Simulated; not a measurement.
One geometry of AlCl2(CCH) (C₂HAlCl₂), several levels of theory.

```yaml
crystal:
  periodic: [false, false, false]
  atoms:
    - {symbol: Al, position_ang: [0.582997, 1.018136, 0.009066]}
    - {symbol: Cl, position_ang: [2.667200, 1.053767, 0.053356]}
    - {symbol: Cl, position_ang: [-0.440943, 2.834135, -0.020267]}
    - {symbol: C, position_ang: [-0.353955, -0.618122, -0.004470]}
    - {symbol: C, position_ang: [-0.960232, -1.676716, -0.014217]}
    - {symbol: H, position_ang: [-1.495058, -2.611200, -0.023468]}
basis:
  gaussian: {orbitals: def2-TZVP, initial_orbitals: start.molden}
hamiltonian: {xc: {name: LC-wPBE}}
scf: {omitted_lower_state_checks: [starts]}
output: {orbitals: {seedname: orbitals}}
```

The file start.molden holds the orbitals of an earlier run on this structure, at another level or in another basis.

```sh
$ dft run in.yaml --threads 4 --pin off --events-out ev --progress --plain --max-ram 3916MiB
```

Output, abridged:

```
Functional definition: LC-wPBE
1175 factors; their error is unknown
324 factors; integrals over basis functions are off by at most 4.8e-5 eV
mean field evaluation 1: about -33725.4908 eV, gradient 1.3e1 eV
mean field evaluation 2: about -33725.6224 eV, gradient 2.1e-1 eV
mean field evaluation 4: about -33725.6186 eV, gradient 6.5e-4 eV
mean field -33725.61858957 eV, -1239.3936231214 hartree, gradient 2.7e-5 eV, S^2 0.000000; 0 other end points of the search recorded, 0 dependent functions left out
reference -33725.61858958 eV, -1239.3936231216 hartree; 30, 30 occupied and 149, 149 virtual orbitals, 1175 factors
Total energy: -33725.61858958 eV, -1239.3936231216 hartree
Checks for a lower state left out: starts
```

Hardware: 4 threads of Arm Neoverse V2 on a shared host. Wall time 2.1 s.

As the first input, with `hamiltonian: {xc: r2scan, dispersion: d4}` (abridged; 3.2 s):

```
Functional definition: r2SCAN
mean field -33733.06039531 eV, -1239.6671044380 hartree, gradient 1.0e-5 eV, S^2 0.000000
Total energy: -33733.10049850 eV, -1239.6685782033 hartree
Checks for a lower state left out: starts
```

As the first input, with `gaussian: {orbitals: def2-SVP, initial_orbitals: start.molden}`, `hamiltonian: {xc: pbe0, dispersion: d4}` (abridged; 0.85 s):

```
Functional definition: PBE0
mean field -33709.35706096 eV, -1238.7960229675 hartree, gradient 3.5e-5 eV, S^2 0.000000
Total energy: -33709.50104529 eV, -1238.8013142941 hartree
Checks for a lower state left out: starts
```

First input, but with `hamiltonian: {xc: {name: BLYP}, dispersion: d4}`, `output: {forces: true, orbitals: {seedname: orbitals}}` (abridged; 1.6 s):

```
Functional definition: BLYP
mean field -33735.95224896 eV, -1239.7733780994 hartree, gradient 1.7e-5 eV, S^2 0.000000
Total energy: -33736.30337835 eV, -1239.7862818666 hartree
Atom 0 force    -0.088642    -0.154503    -0.001011 eV/Å
Atom 1 force     0.223237    -0.016047     0.004889 eV/Å
Atom 2 force    -0.126726     0.184374    -0.003401 eV/Å
Atom 3 force    -0.064968    -0.112859    -0.001098 eV/Å
Atom 4 force    -0.061318    -0.108667    -0.002527 eV/Å
Atom 5 force     0.118417     0.207702     0.003148 eV/Å
Dipole moment:    -0.185064    -0.323311    -0.002955 e Å
Checks for a lower state left out: starts
```

As the first input, with `gaussian: {orbitals: 6-31G}`, `hamiltonian: {xc: hf}` (abridged; 0.25 s):

```
Functional definition: HF
mean field -33665.66788441 eV, -1237.1904753428 hartree, gradient 2.0e-5 eV, S^2 0.000000
Total energy: -33665.66788441 eV, -1237.1904753428 hartree
Checks for a lower state left out: starts
```

The first input with `gaussian: {orbitals: def2-TZVPD, initial_orbitals: start.molden}`, `hamiltonian: {xc: r2scan, dispersion: d4}` (abridged; 4.4 s):

```
Functional definition: r2SCAN
mean field -33733.08520808 eV, -1239.6680162905 hartree, gradient 2.5e-5 eV, S^2 0.000000
Total energy: -33733.12532246 eV, -1239.6694904669 hartree
Checks for a lower state left out: starts
```

First input, but with `gaussian: {orbitals: def2-SVP, initial_orbitals: start.molden}`, `hamiltonian: {xc: pbe, dispersion: d4}` (abridged; 0.6 s):

```
Functional definition: PBE
mean field -33706.45064453 eV, -1238.6892141337 hartree, gradient 2.7e-5 eV, S^2 0.000000
Total energy: -33706.61695464 eV, -1238.6953259176 hartree
Checks for a lower state left out: starts
```

Geometry: PBE0-D4/def2-SVP.

LC-ωPBE has ω = 0.4 bohr⁻¹.
